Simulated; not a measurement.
C4H5F, SMILES F[C@H]1C=CC1.

Geometry optimised at PBE0-D3(BJ)/def2-SVP. The structure was generated by enumeration; whether it is a known compound was not checked.

Two levels are set side by side: PBE/def2-SVPD and CAM-B3LYP/def2-SVPD. Energy differences of separate SCF runs at the same geometry; the states with an electron removed or added have multiplicity 2 and 2. Differences are taken from unrounded values.

```
quantity                            PBE
---------------------------------  ----
vertical ionisation energy (eV)    9.96
vertical singlet–triplet gap (eV)  4.30
```

Task: These are the PBE values. What does CAM-B3LYP give? (An estimate is asked for; the answer gives what the named calculation found.)

Result: 
| quantity | CAM-B3LYP | PBE minus CAM-B3LYP |
|---|---|---|
| vertical ionisation energy (eV) | 10.12 | -0.16 |
| vertical singlet–triplet gap (eV) | 4.23 | 0.07 |

Here PBE gives about what the other level gives.
